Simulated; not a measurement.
One start relaxed at several levels (unnamed code in def2-TZVP with def2 ECPs; PBE unrestricted, r2SCAN unrestricted, B3LYP (VWN5) unrestricted, PBE0 unrestricted): WF4, multiplicity 1.

```xyz
5

W      0.0030     0.0053     0.0305
F     -0.0263    -0.0144     2.1555
F      2.1007     0.0215    -0.6846
F     -1.0162     1.7649    -0.7553
F     -1.0612    -1.7774    -0.7461
```
Charge 0, spin multiplicity 1.

Saddle points are followed down their imaginary modes. Bonds are judged by distance (1.2 times the sum of covalent radii, 1.32 for bridging hydrogen, 1.5 where pieces are held stiffly; atoms across a flat four-ring of two O, N, S or halogen bridges, and doubly bridged s-block atoms, are not joined).

The multiplicity alone is fixed; the levels may sit in different spatial states.

| level | first stationary point | lowering from it (kcal/mol) | final structure | point group | F–W bonds (Å) | lowest mode (cm⁻¹) | rough cost (core-s, shared machine) |
|---|---|---|---|---|---|---|---|
| PBE | minimum | 0.0 | same bonds, four-coordinate with largest angles of 120° and 120° | C2v | 1.871 to 1.883 | 53 | 200 |
| r2SCAN | minimum | 0.0 | same bonds, four-coordinate with largest angles of 119° and 119° | C2v | 1.855 to 1.878 | 52 | 300 |
| B3LYP (VWN5) | probably a shallow saddle point (49i cm⁻¹; another run reaches a lower structure with the same bonds) | 0.0 | same bonds, four-coordinate with largest angles of 119° and 119° | C2v | 1.870 to 1.882 | 66 | 600 |
| PBE0 | minimum | 0.0 | same bonds, four-coordinate with largest angles of 119° and 118° | C2v | 1.855 to 1.869 | 78 | 300 |

Spin–orbit coupling is left out, which matters for heavy atoms.
PBE: At this level the state lies 6.00 kcal/mol above the end found at multiplicity 3.
PBE, r2SCAN, PBE0: With <S²> = 1.00, this M_S = 0 solution mixes singlet and triplet and is not a pure singlet.
r2SCAN: At this level the state lies 7.79 kcal/mol above the end found at multiplicity 3.
B3LYP (VWN5): At this level the state lies 6.42 kcal/mol above the end found at multiplicity 3.
B3LYP (VWN5): With <S²> = 0.99, this M_S = 0 solution mixes singlet and triplet and is not a pure singlet.
PBE0: At this level the state lies 7.23 kcal/mol above the end found at multiplicity 3.
